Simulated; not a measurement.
Kinetic energies: the exact non-interacting value of the Kohn-Sham orbitals and orbital-free approximations, as 100 (|E| - |E exact|)/|E exact|, negative where the magnitude is too small. Species: Be [He] 2s2; Cl2+ [Ne] 3s2 3p3; Og [Rn] 5f14 6d10 7s2 7p6; Ca+ [Ar] 4s1. Calculated with a radial shooting solver on a logarithmic mesh with Libxc functionals: non-relativistic Kohn-Sham, exchange-only PBE, spin-polarised, spherical densities, point nucleus. Every spin shell is full or empty, so the densities are truly spherical. Functionals are evaluated on that one density, not self-consistently.

| functional | Be | Cl2+ | Og | Ca+ |
|---|---|---|---|---|
| exact (hartree) | 14.5450 | 458.068 | 46322.0 | 676.377 |
| Thomas-Fermi | -10.26 | -7.18 | -4.08 | -6.95 |
| TF + vW | +83.27 | +52.69 | +26.98 | +49.74 |
| TF + vW/9 | +0.14 | -0.52 | -0.63 | -0.65 |
| TF + vW/5 | +8.45 | +4.80 | +2.13 | +4.39 |
| LC94 | +0.10 | +0.18 | +0.03 | +0.08 |
| revAPBEK | +0.94 | +0.65 | +0.15 | +0.51 |
| Perdew 92 | +0.16 | -0.51 | -0.62 | -0.63 |
| DePristo-Kress | -1.39 | +0.08 | -0.22 | +0.02 |

Cost: 4 timed runs behind this took 0.08 to 0.36 s of wall time each, on one thread (processor not recorded).
